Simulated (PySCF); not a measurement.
# Bond curve of CmS

Set-up: basis Cm ANO-RCC-VDZP, S ANO-RCC-VDZP; spin-free X2C with a Gaussian nucleus; PySCF 2.14. Energies in eV from Cm (5f7 6d1 7s2) + S in their ground configurations at the same level. State: nonet, about 7.1 electrons in the 5f shell (Mulliken).

| R (Å) | M06-L | PBE0 |
| --- | --- | --- |
| 2.101 | -4.625 | -4.659 |
| 2.194 | -5.179 | -5.172 |
| 2.264 | -5.391 | -5.353 |
| 2.334 | -5.472 | -5.402 |
| 2.404 | -5.448 | -5.348 |
| 2.497 | -5.297 | -5.157 |
| 2.614 | -4.979 | -4.790 |
| 2.754 | -4.492 | -4.244 |

Question: Put a parabola through the three lowest points of the M06-L curve and estimate Re, k and ωe (reduced mass 28.31 u; 1 eV/Å² = 0.16022 mdyn/Å; ωe = 1302.8·√(k/μ) cm⁻¹).

Answer: Through R = 2.264, 2.334, 2.404 Å the second-order coefficient is 10.7 eV/Å², so Re ≈ 2.353 Å, k ≈ 3.43 mdyn/Å and ωe ≈ 454 cm⁻¹. A polynomial fit of higher order to the unrounded M06-L energies gives Re = 2.351 Å, k = 3.16 mdyn/Å, ωe = 435 cm⁻¹; anharmonicity and rounding make the difference.

The higher-order fit for each curve: M06-L: Re = 2.351 Å, ωe = 435 cm⁻¹, De = 5.47 eV; PBE0: Re = 2.329 Å, ωe = 452 cm⁻¹, De = 5.40 eV.

These are scalar-relativistic numbers at best; spin–orbit coupling would shift them, the dissociation energy most. With d or f electrons several states lie close, and the lowest PBE0 determinant need not be the measured ground state.
